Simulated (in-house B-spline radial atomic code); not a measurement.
Whole-atom quantities along the 68-electron series, configuration [Xe] 4f14. Breit and QED terms are first order and not part of the total energy; the density at the nucleus is averaged over the nuclear charge. Computed with an all-electron radial atomic-structure program (B-spline basis): Dirac-Hartree-Fock, average of the configuration, finite nuclei.

| ion | Z | E/Z² (Eh) | Σ<r²> (bohr²) | n(0)/Z³ (bohr⁻³) | Lamb diamagnetic shielding (ppm) | repulsion over attraction | Breit energy (eV) | self-energy (eV) | vacuum polarisation (eV) | Dirac less non-relativistic energy (Eh) |
| --- | --- | --- | --- | --- | --- | --- | --- | --- | --- | --- |
| Yb2+ | 70 | -2.8708 | 35.4 | 2.7706 | 8852.06 | 0.14954 | 378.16 | 308.4 | -52.493 | -676.13 |
| Lu3+ | 71 | -2.8905 | 31.571 | 2.8682 | 9044.92 | 0.1485 | 397.22 | 325.4 | -56.173 | -720.61 |
| Hf4+ | 72 | -2.9101 | 28.572 | 2.9851 | 9238.92 | 0.14736 | 417.01 | 343.16 | -60.098 | -767.51 |
| Ta5+ | 73 | -2.9296 | 26.109 | 3.1036 | 9434.21 | 0.14615 | 437.51 | 361.73 | -64.264 | -816.86 |
| W6+ | 74 | -2.9491 | 24.032 | 3.2261 | 9630.99 | 0.14489 | 458.77 | 381.13 | -68.688 | -868.77 |
| Re7+ | 75 | ? | ? | ? | ? | ? | ? | ? | ? | ? |
| Os8+ | 76 | -2.9876 | 20.692 | 3.4871 | 10029.6 | 0.14226 | 503.58 | 422.57 | -78.375 | -980.71 |
| Ir9+ | 77 | -3.0068 | 19.322 | 3.6363 | 10231.8 | 0.1409 | 527.19 | 444.68 | -83.686 | -1041 |
| Pt10+ | 78 | -3.0259 | 18.105 | 3.785 | 10436 | 0.13953 | 551.6 | 467.76 | -89.317 | -1104.28 |
| Au11+ | 79 | -3.0449 | 17.014 | 3.9458 | 10642.3 | 0.13814 | 576.87 | 491.87 | -95.304 | -1170.73 |
| Hg12+ | 80 | -3.0638 | 16.032 | 4.11 | 10850.8 | 0.13675 | 602.99 | 517.06 | -101.66 | -1240.43 |
| Tl13+ | 81 | ? | ? | ? | ? | ? | ? | ? | ? | ? |
| Pb14+ | 82 | ? | ? | ? | ? | ? | ? | ? | ? | ? |
| Bi15+ | 83 | -3.1203 | 13.587 | 4.6683 | 11491 | 0.13253 | 686.77 | 599.5 | -123.21 | -1470.6 |
| Po16+ | 84 | -3.139 | 12.905 | 4.8664 | 11709.6 | 0.13111 | 716.57 | 629.44 | -131.3 | -1554.78 |
| At17+ | 85 | -3.1578 | 12.277 | 5.1034 | 11931.3 | 0.1297 | 747.37 | 660.69 | -139.95 | -1643.11 |

Task: Fill in the row of Re7+.

Result: E/Z² (Eh): -2.9684; Σ<r²> (bohr²): 22.247; n(0)/Z³ (bohr⁻³): 3.3576; Lamb diamagnetic shielding (ppm): 9829.45; repulsion over attraction: 0.14359; Breit energy (eV): 480.79; self-energy (eV): 401.4; vacuum polarisation (eV): -73.391; Dirac less non-relativistic energy (Eh): -923.36.

Task: Fill in the row of Tl13+.

Result: E/Z² (Eh): -3.0827; Σ<r²> (bohr²): 15.141; n(0)/Z³ (bohr⁻³): 4.2886; Lamb diamagnetic shielding (ppm): 11061.7; repulsion over attraction: 0.13535; Breit energy (eV): 630; self-energy (eV): 543.36; vacuum polarisation (eV): -108.42; Dirac less non-relativistic energy (Eh): -1313.56.

Task: Fill in the row of Pb14+.

Result: E/Z² (Eh): -3.1015; Σ<r²> (bohr²): 14.329; n(0)/Z³ (bohr⁻³): 4.4724; Lamb diamagnetic shielding (ppm): 11275; repulsion over attraction: 0.13394; Breit energy (eV): 657.92; self-energy (eV): 570.82; vacuum polarisation (eV): -115.59; Dirac less non-relativistic energy (Eh): -1390.22.

Task: With what power of Z does the column «Σ<r²> (bohr²)» change over this range?

Result: A fit of the logarithm of its size against log Z from Z = 70 to 85 has slope -5.31. Unscreened non-relativistic hydrogenic orbitals would give -2.

Timing: 32 timed runs behind this took 0.06 to 2.2 s of wall time each (median 0.68 s), on one thread (processor not recorded).
